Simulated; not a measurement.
Polarisabilities and homonuclear dispersion coefficients (atomic units). Code: a radial shooting solver on a logarithmic mesh with Libxc functionals. Model: scalar-relativistic Kohn-Sham, LB94 model potential, spin-polarised, spherical densities, finite nucleus; open shells are filled with parallel spins first (spin-orbit coupling, left out, can overturn this in heavy ions); Fermi nuclear charge, rms radius of each element as measured or else 0.836 A^(1/3) + 0.57 fm. Response by self-consistent Sternheimer equations with the Hartree and adiabatic LDA kernel, the relativistic mass of each level held fixed and spin-orbit coupling left out. For heavy and open-shell atoms this level of theory can miss by tens of per cent. "Uncoupled" leaves out the induced potential. Quadrupole and octupole values are given only where no p, d or f shell is open.

| species | configuration | alpha1 (bohr^3) | alpha1, uncoupled | C6 | recommended alpha1 |
|---|---|---|---|---|---|
| Mn | [Ar] 3d5 4s2 | 54.60 | 96.62 | 458.7 | 68 +/- 9 |
| Ho | [Xe] 4f11 6s2 | 109.3 | 194.7 | 1404 | 165 +/- 10 |
| Pd3+ | [Kr] 4d7 | 4.403 | 6.552 | 20.28 | - |
| Es | [Rn] 5f11 7s2 | 83.33 | 147.8 | 1052 | 118 +/- 20 |
| Bh | [Rn] 5f14 6d5 7s2 | 44.03 | 91.23 | 540.3 | 38 +/- 4 |
| Mo3+ | [Kr] 4d3 | 5.792 | 8.266 | 26.14 | - |
| Cm+ | [Rn] 5f7 7s2 | 53.60 | 96.41 | 600.2 | - |
| Hs+ | [Rn] 5f14 6d5 7s2 | 25.44 | 50.01 | 267.7 | - |
| Rn+ | [Hg] 6p5 | 21.44 | 35.64 | 215.7 | - |
| Pm3+ | [Xe] 4f4 | 6.524 | 11.79 | 38.50 | - |

Recommended values: Schwerdtfeger and Nagle, table of static dipole polarisabilities (2023 update), measured or computed.

Timing: 10 timed runs behind this took 1 to 4.1 s of wall time each (median 2.4 s), on one thread (processor not recorded).
